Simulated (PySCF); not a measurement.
C₄H₄F₂O₂, SMILES C1(OC(O1)C(F)F)=C. Heavy atoms are numbered as in [CH2:1]=[C:2]1[O:3][CH:4]([CH:5]([F:6])[F:7])[O:8]1. Hydrogens are named by the atom that carries them.

Geometry optimised at B3LYP-D3(BJ)/def2-SVP. This is a generated structure with no PubChem entry under its InChIKey; it may be hypothetical. Other conformers were not sampled.

The numbers are results of PBE0/pcSseg-1 (PySCF), not measurements.

GIAO shieldings, no solvent; atoms alike by connectivity are averaged. δ = σ(ref) − σ: ¹³C against TMS (σ = 186.3 ppm); ¹⁷O against H2O (σ = 334.2 ppm); ¹⁹F against CFCl3 (σ = 167.2 ppm); ¹H against TMS (σ = 31.56 ppm), references at their B3LYP-D3(BJ)/def2-TZVP geometries, non-relativistic.

### Question
Estimate the chemical shifts. (Estimate from the structure and the level; the computed values follow.)

### Answer

```csv
nucleus,atoms,count,δ (ppm)
¹³C,C2,1,177.6
¹³C,C5 (CH),1,119.2
¹³C,C4 (CH),1,106.0
¹³C,C1 (CH2),1,62.8
¹⁷O,O3,2,170.7
¹⁹F,F6,2,-154.5
¹H,H on C5,1,6.00
¹H,H on C4,1,5.88
¹H,H on C1,2,4.03
```
